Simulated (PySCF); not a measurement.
The aim was a calculation of HFSi, triplet, geometry from GFN2-xTB (the spin is typed, not shown lowest) with DF-MP2/aug-cc-pVDZ (PySCF).

PySCF was given this input:
```python
from pyscf import gto, scf, mp

mol = gto.M(
    atom='''
Si   -0.23834502   -0.38423607    0.39317269
H    -1.01253254   -1.27406873   -0.43473370
F     0.48326253    0.73926375   -0.56329823
''',
    basis='aug-cc-pvdz',
    spin=2,
    verbose=3,
)

mf = scf.UHF(mol)
mf = mf.density_fit(auxbasis='def2-universal-jkfit')
mf.kernel()

pt = mp.MP2(mf, frozen=6)
pt.kernel()
print('E(MP2) = %.10f' % pt.e_corr)
```

It wrote (shortened):

```
converged SCF energy = -388.928977484847  <S^2> = 2.0043196  2S+1 = 3.0028783
E(DFUMP2) = -389.201850085171  E_corr = -0.272872600323289
E(SCS-DFUMP2) = -389.193388257781  E_corr = -0.264410772933976
E(MP2) = -0.2728726003
```

Diagnose this run.

pt.e_corr was printed as the total energy. The run ends without an error and prints the correlation energy, -0.27287 Eh, under the name of the total, which is -389.20185 Eh. Mend: pt.e_tot.
```diff
 pt.kernel()
-print('E(MP2) = %.10f' % pt.e_corr)
+print('E(MP2) = %.10f' % pt.e_tot)
```
